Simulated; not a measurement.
All-electron atom: Sr in [Kr] 4d(3/2: 1, 5/2: 0) 5s1 (not the ground configuration).

Calculated with a radial shooting solver on a logarithmic mesh with Libxc functionals: Dirac Kohn-Sham, PBE, spin-unpolarised, spherical densities, finite nucleus; Fermi nuclear charge, rms radius 4.224 fm.

Energy parts (hartree):
part                       energy
total                 -3179.68131
kinetic                3275.27518
electron-nucleus      -7674.29365
Hartree                1324.45393
exchange-correlation   -105.11677

Orbitals (lengths in bohr, moments of r in powers of bohr):
orbital  occ.  eigenvalue (hartree)       <r^4>     <r^2>   <1/r>  small-component weight
1s1/2       2             -585.4059  0.00001103  0.002067   39.00                1.91e-02
2s1/2       2             -79.22176    0.002120   0.03501   8.780                3.84e-03
2p1/2       2             -72.09261    0.001435   0.02669   8.751                3.83e-03
2p3/2       4             -69.57858    0.001574   0.02810   8.411                3.73e-03
3s1/2       2             -12.22231      0.1212    0.2779   2.934                9.68e-04
3p1/2       2              -9.63316      0.1325    0.2821   2.825                9.15e-04
3p3/2       4              -9.24776      0.1438    0.2940   2.743                8.87e-04
3d3/2       4              -4.70414      0.1843    0.3002   2.520                7.71e-04
3d5/2       6              -4.63689      0.1895    0.3046   2.499                7.63e-04
4s1/2       2              -1.46527       6.906     2.107  0.9896                1.81e-04
4p1/2       2              -0.83323       12.93     2.788  0.8581                1.41e-04
4p3/2       4              -0.79113       14.18     2.915  0.8365                1.35e-04
4d3/2       1              -0.03372        1298     21.90  0.3632                2.91e-05
4d5/2       0              -0.03238        1397     22.73  0.3567                2.81e-05
5s1/2       1              -0.12045       858.7     22.98  0.2834                1.77e-05

The highest occupied level is 4d3/2 at -0.918 eV. Summed over all electrons, <r^2> = 71.90 bohr^2, which gives a Langevin (diamagnetic) susceptibility term of -56.9 x 10^-6 cm^3/mol.

The run behind this took 0.13 s of wall time on one thread (processor not recorded).
